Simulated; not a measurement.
Reaction (formal exchange of groups at the Al–F bond): `N=[CH][AlH][F]` + `CC(C)(C)C[SiH3]` → `N=[CH][AlH][CH2][SiH3]` + `CC(C)(C)F`

Program: an electronic-structure code. Geometries: PBE0-D4/def2-TZVP. ΔE: electronic, gas phase. CBS: MP2 limit from def2 TZ/QZ plus the TZ coupled-cluster correction, frozen cores. Each species was taken in one conformer, which may not be the lowest.

`N=[CH][AlH][F]`:

```xyz
7

N     0.535    1.148    1.176
C     0.239   -0.064    0.912
Al   -0.359   -0.635   -0.878
F    -0.417    0.631   -1.937
H     0.420    1.748    0.355
H     0.345   -0.756    1.758
H    -0.763   -2.071   -1.387
```

`CC(C)(C)C[SiH3]`:

Z-matrix (Å, degrees):
```
C
C 1 1.528
H 1 1.094 2 111.0
H 1 1.094 2 111.0 3 120.0
H 1 1.094 2 111.0 3 -120.0
C 2 1.526 1 108.9 3 -60.3
C 2 1.526 1 108.9 3 -179.7
C 2 1.538 1 108.4 3 60.0
H 6 1.093 2 111.7 1 -177.6
H 6 1.093 2 110.6 1 -57.7
H 6 1.094 2 111.1 1 62.1
H 7 1.093 2 111.7 1 177.6
H 7 1.094 2 111.1 1 -62.0
H 7 1.093 2 110.6 1 57.7
Si 8 1.881 2 119.4 1 -180.0
H 8 1.098 2 109.1 1 -57.4
H 8 1.098 2 109.1 1 57.4
H 15 1.488 8 112.4 2 61.0
H 15 1.488 8 112.4 2 -60.9
H 15 1.489 8 108.3 2 -179.9
```

`N=[CH][AlH][CH2][SiH3]`:

Cartesian coordinates in Å:
```
N 0.720 3.317 0.045
C 0.861 2.088 0.361
Al -0.650 0.817 0.242
C -0.515 -1.072 0.689
Si 0.175 -2.118 -0.696
H -0.240 3.513 -0.257
H 1.874 1.822 0.692
H -1.991 1.493 -0.282
H 0.143 -1.196 1.557
H -1.503 -1.462 0.955
H 1.549 -1.660 -1.046
H -0.668 -1.980 -1.916
H 0.244 -3.563 -0.345
```

`CC(C)(C)F`:

```xyz
14

C    -0.438    1.331    0.385
C    -0.022    0.066   -0.336
C     1.421   -0.299   -0.058
C    -0.965   -1.085   -0.056
F    -0.113    0.337   -1.713
H     0.223    2.156    0.115
H    -1.461    1.602    0.117
H    -0.390    1.189    1.467
H     2.080    0.527   -0.328
H     1.708   -1.178   -0.639
H     1.562   -0.523    1.002
H    -0.944   -1.348    1.004
H    -0.675   -1.963   -0.636
H    -1.987   -0.812   -0.324
```

```tsv
species	MP2/def2-QZVPP energy (Eh)
`N=[CH][AlH][F]`	-436.31269
`CC(C)(C)C[SiH3]`	-487.61450
`N=[CH][AlH][CH2][SiH3]`	-666.55070
`CC(C)(C)F`	-257.30209
```

Problem. Work out ΔE.

Solution. ΔE = (-666.55070) + (-257.30209) − (-436.31269) − (-487.61450) = 0.07440 Eh = +46.7 kcal/mol. CCSD(T)/CBS gives +43.5 kcal/mol.

Largest T1 diagnostic among the species: 0.013.

In def2-TZVPP, CCSD(T) changes the Hartree–Fock value by +5.0 kcal/mol (the triples alone add +0.3 kcal/mol) and MP2 changes it by +8.2 kcal/mol. From PBE to PBE0 (25 % exact exchange), in def2-TZVPP and without D4, ΔE moves by +0.9 kcal/mol.

Wall times of runs on species here (7 to 20 atoms): PBE0-D4/def2-TZVPP single point (4 runs), 2.5 to 4.4 s each on 2 to 4 threads, plus one NVIDIA H100 GPU for one of the runs; PBE0-D4/def2-TZVP relaxation (4 runs), 15 to 49 s each on 2 to 4 threads, plus one NVIDIA H100 GPU for one of the runs; MP2/def2-QZVPP single point (4 runs), 12 to 39 s each on 2 to 4 threads, plus one NVIDIA H100 GPU for one of the runs; CCSD(T)/def2-TZVPP single point (4 runs), 20 s to 3 min each on 2 to 4 threads, plus one NVIDIA H100 GPU for one of the runs; PBE0-D4/def2-TZVP vibrational analysis (2 runs), 2.7 to 2.8 min each on 2 to 4 threads. They ran on various AMD EPYC and Intel Xeon processors. The hosts and some GPUs were shared, and the program was a development build.
